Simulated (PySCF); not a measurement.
C2H6BrCuS: core ionisation energies

Cu(SMe2)Br, C2H6BrCuS (singlet state).
Bonds: Cu1–S2, Cu1–Br11, S2–C3, S2–C4. Hydrogens: H5, H6, H7 on C3; H8, H9, H10 on C4.

Theory: delta-SCF UKS SCAN, pcX-2 on the ionised atom (unc-x2c-TZVPall on a metal), pcseg-1 elsewhere, spin-free X2C (PySCF). These are vertical core ionisation energies against the vacuum level, from separate self-consistent calculations with and without the core hole.

Question: What binding energy does each computed site have?

Answer: 
```tsv
atom(s)	environment	level	binding energy (eV)	2p1/2 (eV)	count
S2	sulfur bonded to 2 C and Cu	S 1s	2478.72	–	1
Cu1	copper bonded to Br and S	Cu 2p3/2	937.89	958.56	1
C3/C4	carbon bonded to S and 3 H	C 1s	292.08	–	2
```

Question: Express the binding energy of Cu 2p3/2 of Cu1 in atomic units and per mole.

Answer: 937.89 eV = 34.4668 Eh = 90493 kJ/mol.

Topologically equivalent atoms share the value of their first member; where this conformer doesn't relate them by symmetry, their own values could differ. Not every level is listed. The 2p values aren't plain energy differences: one relaxed spin-free 2p hole is combined with a matrix within the shell (ground-state 2p orbital-energy differences and spin–orbit coupling). 2p3/2, the mean of its two sublevels, lies a third of the splitting below the shell's mean and 2p1/2 two thirds above it; the statistical areas are 2:1. 2p1/2 minus 2p3/2 (ligand field included): Cu 20.66 eV. Satellites of the metal's 2p lines aren't described. No level of bromine is listed. Isolated species at its PBE0-D3(BJ)/def2-SVP geometry, gas phase. Metal 2p energies of this one-determinant scheme are less reliable than its 1s energies.

Cost: the PySCF run behind this (11 atoms in its input) needed 53 s of wall time on one thread of Intel Xeon at 2.7 GHz, with a peak memory of 0.67 GiB. The host was shared with other jobs, which can slow a run.
